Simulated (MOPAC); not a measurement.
Job for MOPAC: AM1 on C4H6S (SMILES C=CSC=C).

```
AM1 1SCF PRECISE CHARGE=0 THREADS=1
C4H6S

C      2.27515329 1    -0.31948877 1    -0.09484709 1
C      1.10542959 1     0.05724388 1     0.40942660 1
S      0.16281686 1     1.38705854 1    -0.24097375 1
C     -1.48581334 1     0.82668915 1    -0.03453803 1
C     -1.91168254 1    -0.40458333 1     0.23256293 1
H      2.87409655 1    -1.06908566 1     0.40574305 1
H      2.67438025 1     0.11342390 1    -1.00297470 1
H      0.70415228 1    -0.39053296 1     1.31211959 1
H     -2.18901781 1     1.64351781 1    -0.15208275 1
H     -2.96888153 1    -0.59730519 1     0.35524747 1
H     -1.24063359 1    -1.24693736 1     0.32813240 1
```

The log:

```
*******************************************************************************
 **                                                                           **
 **                              MOPAC v23.2.5                                **
 **                                                                           **
 *******************************************************************************
 ** MOPAC's Digital Object Identifier: https://doi.org/10.5281/zenodo.6511958 **
 **                                                                           **
 ** Please cite the open-source release paper for use of this MOPAC version:  **
 ** J. E. Moussa and J. J. P. Stewart (2026)                                  **
 ** MOPAC: An open-source semiempirical molecular orbital program             **
 ** J. Open Source Softw., 11(119), 8025, https://doi.org/10.21105/joss.08025 **
 *******************************************************************************

                              AM1 CALCULATION RESULTS

 *******************************************************************************
 *  AM1        - The AM1 Hamiltonian to be used
 *
 *
 *
 *                 CHARGE ON SYSTEM = 0
 *
 *
 *
 *  PRECISE    - TIGHTER CRITERIA TO BE USED
 *  1SCF       - DO 1 SCF AND THEN STOP
 *  THREADS=1  - MULTI-THREADING NOT USED
 *  T=         - A TIME OF 172800.0 SECONDS REQUESTED
 *  DUMP=N     - RESTART FILE WRITTEN EVERY 7200.0 SECONDS REQUESTED
 *******************************************************************************
AM1 1SCF PRECISE CHARGE=0 THREADS=1
 C4H6S

   ATOM   CHEMICAL          X               Y               Z
  NUMBER   SYMBOL      (ANGSTROMS)     (ANGSTROMS)     (ANGSTROMS)

     1       C          2.27515329  *  -0.31948877  *  -0.09484709  *
     2       C          1.10542959  *   0.05724388  *   0.40942660  *
     3       S          0.16281686  *   1.38705854  *  -0.24097375  *
     4       C         -1.48581334  *   0.82668915  *  -0.03453803  *
     5       C         -1.91168254  *  -0.40458333  *   0.23256293  *
     6       H          2.87409655  *  -1.06908566  *   0.40574305  *
     7       H          2.67438025  *   0.11342390  *  -1.00297470  *
     8       H          0.70415228  *  -0.39053296  *   1.31211959  *
     9       H         -2.18901781  *   1.64351781  *  -0.15208275  *
    10       H         -2.96888153  *  -0.59730519  *   0.35524747  *
    11       H         -1.24063359  *  -1.24693736  *   0.32813240  *



          CARTESIAN COORDINATES

    NO.       ATOM           X           Y           Z

     1         C          2.2752     -0.3195     -0.0948
     2         C          1.1054      0.0572      0.4094
     3         S          0.1628      1.3871     -0.2410
     4         C         -1.4858      0.8267     -0.0345
     5         C         -1.9117     -0.4046      0.2326
     6         H          2.8741     -1.0691      0.4057
     7         H          2.6744      0.1134     -1.0030
     8         H          0.7042     -0.3905      1.3121
     9         H         -2.1890      1.6435     -0.1521
    10         H         -2.9689     -0.5973      0.3552
    11         H         -1.2406     -1.2469      0.3281

  H: (AM1): M.J.S. DEWAR ET AL, J. AM. CHEM. SOC. 107 3902-3909 (1985)
  C: (AM1): M.J.S. DEWAR ET AL, J. AM. CHEM. SOC. 107 3902-3909 (1985)
  S: (AM1): M.J.S. DEWAR, Y-C YUAN, INORGANIC CHEMISTRY, 29, 3881:3890,  (1990)

           Empirical Formula: C4 H6 S  =    11 atoms



      MOLECULAR POINT GROUP   :   C1


      RHF CALCULATION, NO. OF DOUBLY OCCUPIED LEVELS = 14


 -------------------------------------------------------------------------------
 AM1 1SCF PRECISE CHARGE=0 THREADS=1
 C4H6S



     1SCF WAS SPECIFIED, SO BFGS WAS NOT USED
     SCF FIELD WAS ACHIEVED


                              AM1 CALCULATION
                                                       MOPAC v23.2.5 Linux




          FINAL HEAT OF FORMATION =         36.85224 KCAL/MOL =     154.18977 KJ/MOL


          COSMO AREA              =        129.47 SQUARE ANGSTROMS
          COSMO VOLUME            =        117.50 CUBIC ANGSTROMS

          IONIZATION POTENTIAL    =          8.388083 EV
          HOMO LUMO ENERGIES (EV) =         -8.388  0.510
          NO. OF FILLED LEVELS    =         14
          MOLECULAR WEIGHT        =         86.1514         POINT GROUP:  C1

          MOLECULAR DIMENSIONS (Angstroms)

            Atom       Atom       Distance
            H    10    H     6     5.86221
            H    11    H     9     2.84387
            H     7    H     8     2.19027


          SCF CALCULATIONS        =          1





   ATOM   CHEMICAL          X               Y               Z
  NUMBER   SYMBOL      (ANGSTROMS)     (ANGSTROMS)     (ANGSTROMS)

     1       C          2.27515329  *  -0.31948877  *  -0.09484709  *
     2       C          1.10542959  *   0.05724388  *   0.40942660  *
     3       S          0.16281686  *   1.38705854  *  -0.24097375  *
     4       C         -1.48581334  *   0.82668915  *  -0.03453803  *
     5       C         -1.91168254  *  -0.40458333  *   0.23256293  *
     6       H          2.87409655  *  -1.06908566  *   0.40574305  *
     7       H          2.67438025  *   0.11342390  *  -1.00297470  *
     8       H          0.70415228  *  -0.39053296  *   1.31211959  *
     9       H         -2.18901781  *   1.64351781  *  -0.15208275  *
    10       H         -2.96888153  *  -0.59730519  *   0.35524747  *
    11       H         -1.24063359  *  -1.24693736  *   0.32813240  *

                             CARTESIAN COORDINATES

   1    C        2.275153290    -0.319488770    -0.094847090
   2    C        1.105429590     0.057243880     0.409426600
   3    S        0.162816860     1.387058540    -0.240973750
   4    C       -1.485813340     0.826689150    -0.034538030
   5    C       -1.911682540    -0.404583330     0.232562930
   6    H        2.874096550    -1.069085660     0.405743050
   7    H        2.674380250     0.113423900    -1.002974700
   8    H        0.704152280    -0.390532960     1.312119590
   9    H       -2.189017810     1.643517810    -0.152082750
  10    H       -2.968881530    -0.597305190     0.355247470
  11    H       -1.240633590    -1.246937360     0.328132400


           Empirical Formula: C4 H6 S  =    11 atoms



      MOLECULAR POINT GROUP   :   C1


                  EIGENVALUES
 -34.17596 -33.45263 -23.24044 -22.67700 -17.60436 -16.68294 -15.44605 -14.74741
 -13.61533 -12.36090 -11.93775 -11.47331 -10.77201  -8.38808   0.50958   0.92690
   0.99939   1.66836   3.93232   4.00244   4.55185   4.68070   5.08483   5.11472
   5.23913   5.32734


              NET ATOMIC CHARGES AND DIPOLE CONTRIBUTIONS

  ATOM NO.   TYPE          CHARGE      No. of ELECS.   s-Pop       p-Pop
    1          C          -0.174303        4.1743     1.24066     2.93364
    2          C          -0.318546        4.3185     1.24844     3.07011
    3          S           0.238042        5.7620     1.84395     3.91801
    4          C          -0.296086        4.2961     1.24725     3.04884
    5          C          -0.218205        4.2182     1.23832     2.97988
    6          H           0.120180        0.8798     0.87982
    7          H           0.124256        0.8757     0.87574
    8          H           0.136892        0.8631     0.86311
    9          H           0.146952        0.8530     0.85305
   10          H           0.121828        0.8782     0.87817
   11          H           0.118990        0.8810     0.88101
 DIPOLE           X         Y         Z       TOTAL
 POINT-CHG.     0.433     0.306    -0.231     0.578
 HYBRID        -0.500    -1.309     0.668     1.553
 SUM           -0.067    -1.004     0.437     1.097


          ATOMIC ORBITAL ELECTRON POPULATIONS

     Atom    s        px        py        pz
    1  C   1.24066   0.95623   0.98167   0.99575
    2  C   1.24844   1.00660   1.02901   1.03449
    3  S   1.84395   0.95400   1.20757   1.75644
    4  C   1.24725   0.99283   1.00355   1.05245
    5  C   1.23832   1.01677   0.94937   1.01374
    6  H   0.87982
    7  H   0.87574
    8  H   0.86311
    9  H   0.85305
   10  H   0.87817
   11  H   0.88101

 **********************
 *                    *
 * JOB ENDED NORMALLY *
 *                    *
 **********************




 == MOPAC DONE ==
```

The run finished.

Cost: roughly 0.020 core-seconds.
